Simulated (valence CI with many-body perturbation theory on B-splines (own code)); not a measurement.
## E1 line list for Cn CVIII

Calculated by configuration interaction combined with many-body perturbation theory (CI+MBPT): three valence electrons over a frozen Dirac-Fock core [He], radial functions for each j: 11 s, 11 p, 10 d, 8 f, 5 g, 2 h, with the one-electron correlation potential Σ1 (screened to all orders), the two-electron term Σ2, the three-electron term Σ3, Breit, model QED; selected single and double excitations, second order for the rest, scaled by the run's own slope (own B-spline code, finite nucleus).

No measured spectrum was set against this ion. As an estimate, large intervals hold to a few tenths of a per cent, small ones and those within an open d or f shell to about a per cent. The start configuration was taken from a lighter ion of the sequence.

Lines 51 to 100 of 550 in falling wavelength, among levels below 48863 eV, chosen from the strongest by gf and those to the six lowest levels. Wavelengths and rates use the calculated energies. Electric multipoles are in the length gauge, E1 and E2 with the static RPA response of the core. Weak lines are less certain than strong ones. Lines between different terms over intervals too small for the method are left out, as are lines whose strength nearly cancels. The highest levels of a list are the least certain.

Levels are named by their leading jj configuration (3d3/2^4 stands for four electrons in 3d with j = 3/2), which in mixed levels can hold well under half, so a name can repeat and another be missing. Letters in brackets count levels of one name in rising energy.

```
λ vac (Å)                          Upper                          Lower   A (s⁻¹)  S (a.u.)
    17.27     (2s 2p1/2 5p3/2) J=3/2 [b]        (2s 2p1/2 5s) J=1/2 [b]  6.39e+12  6.50e-02
    17.25         (2s 2p1/2 5p3/2) J=1/2        (2s 2p1/2 5s) J=1/2 [b]  1.02e+13  5.17e-02
    17.24     (2s 2p1/2 5d3/2) J=3/2 [b]         (2s 2p1/2 5p1/2) J=3/2  4.93e+12  4.99e-02
    17.17          (2p1/2^2 5p3/2) J=3/2             (2p1/2^2 5s) J=1/2  1.16e+13  1.16e-01
    17.14     (2s 2p1/2 5p3/2) J=3/2 [a]        (2s 2p1/2 5s) J=1/2 [a]  1.16e+13  1.15e-01
    17.11             (2s^2 5p3/2) J=3/2                (2s^2 5s) J=1/2  1.17e+13  1.16e-01
    17.10         (2s 2p1/2 5p3/2) J=5/2            (2s 2p1/2 5s) J=3/2  1.18e+13  1.75e-01
    17.08     (2s 2p1/2 5p3/2) J=3/2 [b]            (2s 2p1/2 5s) J=3/2  5.28e+12  5.20e-02
    16.23  (2p1/2 2p3/2 3d5/2) J=5/2 [b]  (2p1/2 2p3/2 3p3/2) J=3/2 [b]  1.06e+12  1.34e-02
    16.18  (2p1/2 2p3/2 3d5/2) J=7/2 [b]  (2p1/2 2p3/2 3p3/2) J=5/2 [b]  1.19e+12  2.00e-02
    16.13          (2p1/2^2 3d5/2) J=5/2          (2p1/2^2 3p3/2) J=3/2  1.51e+12  1.87e-02
    16.03     (2s 2p1/2 3d5/2) J=5/2 [a]     (2s 2p1/2 3p3/2) J=3/2 [a]  1.55e+12  1.89e-02
    16.03     (2s 2p3/2 3d5/2) J=7/2 [a]     (2s 2p3/2 3p3/2) J=5/2 [a]  1.21e+12  1.97e-02
    16.02         (2s 2p1/2 3d5/2) J=7/2         (2s 2p1/2 3p3/2) J=5/2  1.55e+12  2.52e-02
    15.95     (2s 2p1/2 3d5/2) J=5/2 [b]     (2s 2p1/2 3p3/2) J=3/2 [b]  1.34e+12  1.61e-02
    15.95  (2p1/2 2p3/2 3d5/2) J=7/2 [a]  (2p1/2 2p3/2 3p3/2) J=5/2 [a]  1.57e+12  2.51e-02
    15.93     (2s 2p3/2 3d5/2) J=5/2 [b]     (2s 2p3/2 3p3/2) J=3/2 [b]  1.35e+12  1.62e-02
    15.88      (2p1/2 2p3/2 3d5/2) J=9/2      (2p1/2 2p3/2 3p3/2) J=7/2  1.60e+12  3.15e-02
    15.83         (2s 2p3/2 3d5/2) J=9/2         (2s 2p3/2 3p3/2) J=7/2  1.63e+12  3.19e-02
    15.80             (2s^2 3d5/2) J=5/2             (2s^2 3p3/2) J=3/2  1.66e+12  1.94e-02
    15.71     (2s 2p3/2 3d5/2) J=7/2 [b]     (2s 2p3/2 3p3/2) J=5/2 [b]  1.68e+12  2.57e-02
    15.57  (2p1/2 2p3/2 3d5/2) J=5/2 [a]  (2p1/2 2p3/2 3p3/2) J=3/2 [a]  1.09e+12  1.22e-02
    8.789     (2s 2p1/2 4d3/2) J=3/2 [b]     (2s 2p1/2 4p1/2) J=1/2 [b]  1.70e+13  2.29e-02
    8.767         (2s 2p1/2 4d3/2) J=1/2     (2s 2p1/2 4p1/2) J=1/2 [b]  2.57e+13  1.71e-02
    8.731         (2s 2p1/2 4p3/2) J=1/2        (2s 2p1/2 4s) J=1/2 [b]  1.60e+13  1.05e-02
    8.724     (2s 2p1/2 4p3/2) J=3/2 [b]        (2s 2p1/2 4s) J=1/2 [b]  9.26e+12  1.21e-02
    8.677             (2s^2 4d3/2) J=3/2             (2s^2 4p1/2) J=1/2  3.16e+13  4.08e-02
    8.669          (2p1/2^2 4d3/2) J=3/2          (2p1/2^2 4p1/2) J=1/2  3.18e+13  4.10e-02
    8.663             (2s^2 4f5/2) J=5/2         (2s 2p1/2 4p1/2) J=3/2  1.52e+13  2.92e-02
    8.650     (2s 2p1/2 4d3/2) J=3/2 [a]     (2s 2p1/2 4p1/2) J=1/2 [a]  3.09e+13  3.95e-02
    8.636         (2s 2p1/2 4d3/2) J=5/2         (2s 2p1/2 4p1/2) J=3/2  1.68e+13  3.20e-02
    8.607     (2s 2p1/2 4p3/2) J=3/2 [b]            (2s 2p1/2 4s) J=3/2  9.94e+12  1.25e-02
    8.604         (2s 2p3/2 3p1/2) J=1/2        (2s 2p1/2 4s) J=1/2 [b]  1.35e+13  8.51e-03
    8.604             (2s^2 4p3/2) J=3/2                (2s^2 4s) J=1/2  3.17e+13  3.99e-02
    8.602     (2s 2p1/2 4d3/2) J=3/2 [b]         (2s 2p1/2 4p1/2) J=3/2  1.44e+13  1.81e-02
    8.584     (2s 2p1/2 4p3/2) J=3/2 [a]        (2s 2p1/2 4s) J=1/2 [a]  3.01e+13  3.75e-02
    8.573     (2s 2p3/2 3p1/2) J=3/2 [b]        (2s 2p1/2 4s) J=1/2 [b]  8.42e+12  1.05e-02
    8.561          (2p1/2^2 4p3/2) J=3/2             (2p1/2^2 4s) J=1/2  3.53e+13  4.38e-02
    8.548         (2s 2p1/2 4p3/2) J=5/2            (2s 2p1/2 4s) J=3/2  3.07e+13  5.68e-02
    8.460     (2s 2p3/2 3p1/2) J=3/2 [b]            (2s 2p1/2 4s) J=3/2  6.22e+12  7.43e-03
    8.460             (2s^2 4d5/2) J=5/2            (2s 2p1/2 4s) J=3/2  5.82e+12  1.04e-02
    7.515         (2s 2p1/2 6p1/2) J=3/2     (2s 2p1/2 5d3/2) J=3/2 [b]  1.08e+13  9.07e-03
    7.503            (2s 2p1/2 6s) J=3/2     (2s 2p1/2 5p3/2) J=3/2 [b]  1.65e+13  1.38e-02
    7.502         (2s 2p1/2 6p1/2) J=3/2         (2s 2p1/2 5d3/2) J=5/2  3.64e+13  3.03e-02
    7.500            (2s 2p1/2 6s) J=3/2         (2s 2p1/2 5p3/2) J=5/2  5.58e+13  4.65e-02
    7.499             (2s^2 6p1/2) J=1/2             (2s^2 5d3/2) J=3/2  4.86e+13  2.02e-02
    7.499     (2s 2p1/2 6p1/2) J=1/2 [a]     (2s 2p1/2 5d3/2) J=3/2 [a]  4.84e+13  2.01e-02
    7.496        (2s 2p1/2 6s) J=1/2 [a]     (2s 2p1/2 5p3/2) J=3/2 [a]  7.38e+13  3.07e-02
    7.492                (2s^2 6s) J=1/2             (2s^2 5p3/2) J=3/2  7.40e+13  3.07e-02
    7.491     (2s 2p1/2 6p1/2) J=1/2 [b]         (2s 2p1/2 5d3/2) J=1/2  2.13e+13  8.85e-03
```

The calculation behind this took 1.7 min of wall time on one thread of Arm Neoverse V1. The host was shared, so the time is rough.
